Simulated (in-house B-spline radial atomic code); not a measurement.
A radial electron density 4πr²n(r) was computed for an atom or ion in its tabulated ground configuration with a B-spline radial code for spherical atoms; method: Dirac-Kohn-Sham relativistic LDA, spherical fractional occupations. Columns: r (bohr), 4πr²n(r) (electrons per bohr), bar.

```
0.000189    6.122 #
 0.00023    8.134 ##
 0.00028    10.69 ##
0.000341    13.93 ###
0.000416    18.03 ####
0.000506    23.06 #####
0.000617    29.36 ######
0.000751    37.02 ########
0.000915    46.32 ##########
 0.00111    57.18 ############
 0.00136    70.55 ###############
 0.00165    85.15 ##################
 0.00202    102.1 #####################
 0.00246    119.8 #########################
 0.00299    137.6 #############################
 0.00364    154.4 ################################
 0.00444    168.5 ###################################
 0.00541    177.8 #####################################
 0.00659      181 ######################################
 0.00802    177.6 #####################################
 0.00978      169 ###################################
  0.0119    159.4 #################################
  0.0145    154.4 ################################
  0.0177    159.5 #################################
  0.0215    175.4 #####################################
  0.0262    196.6 #########################################
  0.0319    210.5 ############################################
  0.0389    206.5 ###########################################
  0.0474    187.5 #######################################
  0.0578    172.9 ####################################
  0.0704    181.4 ######################################
  0.0857    204.4 ###########################################
   0.104    208.8 ############################################
   0.127    177.5 #####################################
   0.155    142.9 ##############################
   0.189    143.2 ##############################
    0.23    157.2 #################################
    0.28    138.9 #############################
   0.341    92.52 ###################
   0.416    56.56 ############
   0.506    39.24 ########
   0.617    23.71 #####
   0.752     9.16 ##
   0.916     1.94 
    1.12   0.1909 
    1.36 0.008918 
    1.66 0.0001407 
    2.02 7.01e-07
```

Task: Which atom or ion is it?
A. Sg37+
B. Sg36+
C. Db36+
D. Mt37+

Result: B. The area under the curve, ∫4πr²n dr = ∫r·4πr²n d(ln r) on this logarithmic grid, is 70 electrons, which only this option has. The configuration is [Xe] 4f14 5d2.

The run behind this took 2.1 s of wall time on one thread (processor not recorded).
